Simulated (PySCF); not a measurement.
## How methods differ on the excitation energy of Md+

Md+ [Rn] 5f13 7s1 (3F) → Md+ [Rn] 5f13 6d1 (high-spin determinant), as a difference of total energies. All numbers are calculated (PySCF 2.14, the spin-free X2C one-electron Hamiltonian (Gaussian nucleus), in cc-pVDZ-X2C). Correlated levels: valence: [Xe] 4f14 5d10 frozen. The calculations carry no spin-orbit coupling.

```json
{"method": "UHF", "excitation energy (cm⁻¹)": "25169"}
{"method": "MP2 (valence)", "excitation energy (cm⁻¹)": "27675"}
{"method": "SCS-MP2 (valence)", "excitation energy (cm⁻¹)": "27546"}
{"method": "CCSD (valence)", "excitation energy (cm⁻¹)": "27082"}
{"method": "CCSD(T) (valence)", "excitation energy (cm⁻¹)": "27082"}
```

A first-order spin-orbit estimate (lowest level to lowest level, LS coupling) adds 0.238 eV.

One determinant can mix LS terms or lose the atom's symmetry, so its energy needn't be that of a pure term.
